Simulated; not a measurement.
**Molecular dynamics of Be₂₄H₂S**

Input:

```yaml
accuracy: low
crystal:
  lattice:
    - [4.58, 0.0, 0.0]
    - [3.435, 5.949595, 0.0]
    - [0.0, 0.0, 20.382645]
  atoms:
    - { symbol: Be, position: [-0.1666667, 0.2222222, 0.0490613] }
    - { symbol: Be, position: [0.3333333, 0.2222222, 0.0490613] }
    - { symbol: Be, position: [-0.1666667, 0.5555556, 0.0490613] }
    - { symbol: Be, position: [0.3333333, 0.5555556, 0.0490613] }
    - { symbol: Be, position: [-0.1666667, 0.8888889, 0.0490613] }
    - { symbol: Be, position: [0.3333333, 0.8888889, 0.0490613] }
    - { symbol: Be, position: [0.0, 0.0, 0.1370879] }
    - { symbol: Be, position: [0.5, 0.0, 0.1370879] }
    - { symbol: Be, position: [0.0, 0.3333333, 0.1370879] }
    - { symbol: Be, position: [0.5, 0.3333333, 0.1370879] }
    - { symbol: Be, position: [0.0, 0.6666667, 0.1370879] }
    - { symbol: Be, position: [0.5, 0.6666667, 0.1370879] }
    - { symbol: Be, position: [-0.1666667, 0.2222222, 0.2251146] }
    - { symbol: Be, position: [0.3333333, 0.2222222, 0.2251146] }
    - { symbol: Be, position: [-0.1666667, 0.5555556, 0.2251146] }
    - { symbol: Be, position: [0.3333333, 0.5555556, 0.2251146] }
    - { symbol: Be, position: [-0.1666667, 0.8888889, 0.2251146] }
    - { symbol: Be, position: [0.3333333, 0.8888889, 0.2251146] }
    - { symbol: Be, position: [0.0, 0.0, 0.3131412] }
    - { symbol: Be, position: [0.5, 0.0, 0.3131412] }
    - { symbol: Be, position: [0.0, 0.3333333, 0.3131412] }
    - { symbol: Be, position: [0.5, 0.3333333, 0.3131412] }
    - { symbol: Be, position: [0.0, 0.6666667, 0.3131412] }
    - { symbol: Be, position: [0.5, 0.6666667, 0.3131412] }
    - { symbol: S, position: [0.6817595, 0.1097437, 0.4893972] }
    - { symbol: H, position: [0.5850596, 0.3263159, 0.4992095] }
    - { symbol: H, position: [0.3705982, 0.1440092, 0.4992095] }
basis:
  ecutwfc: 420.0
kpoints:
  mp_grid: { grid: [3, 2, 1] }
hamiltonian:
  xc: lda
scf:
  occupations: { method: fermi_dirac, width: 0.1 }
  lower_state_search: "off"
md:
  timestep: 0.5
  n_steps: 430
  ensemble: nve
  initial_velocities: zero
  seed: 527310
  initial_site_velocities:
    - { site: 24, velocity: [0.009968, 0.0, -0.027388] }
    - { site: 25, velocity: [0.009968, 0.0, -0.027388] }
    - { site: 26, velocity: [0.009968, 0.0, -0.027388] }
  constraints: [{ sites: [0, 1, 2, 3, 4, 5] }]
```

Command:

```bash
$ dft run input.yaml --threads 1 --pin off --max-ram 3072MiB --backend cpu --events-out ev --progress --plain --runs-dir out
```

It starts from an unrelaxed structure (largest force component 0.54 eV/Å).

Output, in part (step lines):

```
md step     0: t =     0.00 fs  T =   552.6 K  F+E_penalty+E_count = -3010.35821205 eV  E_kin = 1.500037 eV  conserved = -3008.85817469 eV  (10 SCF iters)
md step     1: t =     0.50 fs  T =   553.1 K  F+E_penalty+E_count = -3010.35957964 eV  E_kin = 1.501398 eV  conserved = -3008.85818211 eV  (6 SCF iters)
md step     2: t =     1.00 fs  T =   554.0 K  F+E_penalty+E_count = -3010.36213003 eV  E_kin = 1.503928 eV  conserved = -3008.85820234 eV  (6 SCF iters)
md step     3: t =     1.50 fs  T =   555.3 K  F+E_penalty+E_count = -3010.36554478 eV  E_kin = 1.507315 eV  conserved = -3008.85822995 eV  (7 SCF iters)
md step     4: t =     2.00 fs  T =   556.7 K  F+E_penalty+E_count = -3010.36938598 eV  E_kin = 1.511128 eV  conserved = -3008.85825783 eV  (7 SCF iters)
md step     5: t =     2.50 fs  T =   558.1 K  F+E_penalty+E_count = -3010.37320892 eV  E_kin = 1.514930 eV  conserved = -3008.85827931 eV  (3 SCF iters)
md step     6: t =     3.00 fs  T =   559.4 K  F+E_penalty+E_count = -3010.37666756 eV  E_kin = 1.518377 eV  conserved = -3008.85829035 eV  (2 SCF iters)
md step     7: t =     3.50 fs  T =   560.4 K  F+E_penalty+E_count = -3010.37958431 eV  E_kin = 1.521296 eV  conserved = -3008.85828866 eV  (3 SCF iters)
[... lines left out ...]
md step   430: t =   215.00 fs  T =   910.0 K  F+E_penalty+E_count = -3011.32922065 eV  E_kin = 2.470057 eV  conserved = -3008.85916342 eV  (7 SCF iters)
```

The steps, from the saved trajectory:

```csv
time (fs),T (K),potential energy less start (eV),conserved less start (meV/atom)
0.0,553,0.000,0.00
7.0,568,-0.042,0.00
14.0,582,-0.079,0.00
21.0,568,-0.042,0.00
28.0,548,0.013,0.00
35.0,553,-0.001,0.00
42.0,563,-0.028,-0.01
49.0,556,-0.010,0.00
56.0,548,0.012,-0.01
63.0,497,0.150,-0.01
70.0,383,0.460,0.00
77.0,392,0.436,-0.01
84.0,362,0.516,-0.01
91.0,267,0.774,0.00
98.0,266,0.779,0.00
105.0,283,0.732,-0.01
112.0,253,0.812,0.00
119.0,218,0.909,0.00
126.0,229,0.877,0.00
133.0,497,0.151,0.01
140.0,673,-0.327,0.01
147.0,418,0.368,0.11
154.0,459,0.255,0.00
161.0,495,0.156,-0.04
168.0,542,0.029,-0.04
175.0,589,-0.100,-0.02
182.0,847,-0.800,-0.09
189.0,622,-0.184,0.15
196.0,599,-0.126,0.01
203.0,698,-0.396,0.00
210.0,1037,-1.314,0.01
```

The run went to its last step. The conserved energy stayed within 0.21 meV per atom of its start (net change -0.037 meV per atom), so the integration is sound. A run of 0.21 ps of so small a system gives no equilibrium averages. Limits of this set-up: coarse k mesh, thin slab, slab without dipole correction, no dispersion correction for a molecule that may bind weakly, low accuracy level.

Mean squared displacements from the first frame to the last: Be 0.02 Å², S 5.98 Å², H 20.22 Å².

Last frame:

```xyz
27
Lattice="4.5800 0.0000 0.0000 3.4350 5.9496 0.0000 0.0000 0.0000 20.3826" Properties=species:S:1:pos:R:3
Be 0.000 1.322 1.000
Be 2.290 1.322 1.000
Be 1.145 3.305 1.000
Be 3.435 3.305 1.000
Be 2.290 5.288 1.000
Be 4.580 5.288 1.000
Be 0.033 0.042 2.889
Be 2.398 0.043 2.956
Be 1.139 1.950 2.867
Be 3.400 1.959 2.817
Be 2.237 4.018 2.836
Be 4.649 4.058 2.945
Be -0.008 1.373 4.627
Be 2.289 1.265 4.801
Be 1.243 3.315 4.797
Be 3.507 3.425 4.596
Be 2.273 5.322 4.689
Be 4.620 5.358 4.621
Be 0.015 -0.020 6.496
Be 2.377 -0.046 6.499
Be 1.365 2.011 6.475
Be 3.502 2.046 6.496
Be 2.392 3.981 6.437
Be 4.816 3.972 6.551
S 4.774 1.251 7.977
H 4.352 5.240 6.850
H 3.382 3.670 7.197
```

Run time: 22 min on 1 thread of Intel(R) Xeon(R) Platinum 8488C (Sapphire Rapids), on a shared host, peak memory 0.81 GiB.
